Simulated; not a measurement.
Question: Coulomb parameter of the 5d shell of the tantalum ion Ta2+ in the model configuration [Xe] 4f14 5d1.5 6s1.5, as a second difference U = [E(n + 0.25) + E(n - 0.25) - 2 E(n)] / (0.25)^2 with all orbitals relaxed. "Bare": the charge of the atom changes with n. "Screened": the 6s shell takes up the change at fixed total charge, which measures U(5d,5d) + U(6s,6s) - 2 U(5d,6s). Method: scalar-relativistic Kohn-Sham, r2SCAN, spin-unpolarised, spherical densities, finite nucleus; meta-GGA in the generalised Kohn-Sham scheme; Fermi nuclear charge, rms radius 5.3507 fm; computed with a radial shooting solver on a logarithmic mesh with Libxc functionals. Estimate both.

Answer: U(bare) = 10.667 eV, U(screened by 6s) = 0.530 eV, against the Slater integral F0(5d,5d) = 13.078 eV with frozen orbitals.

Cost: 5 timed runs behind this took 0.15 to 0.16 s of wall time each (median 0.16 s), on one thread (processor not recorded).
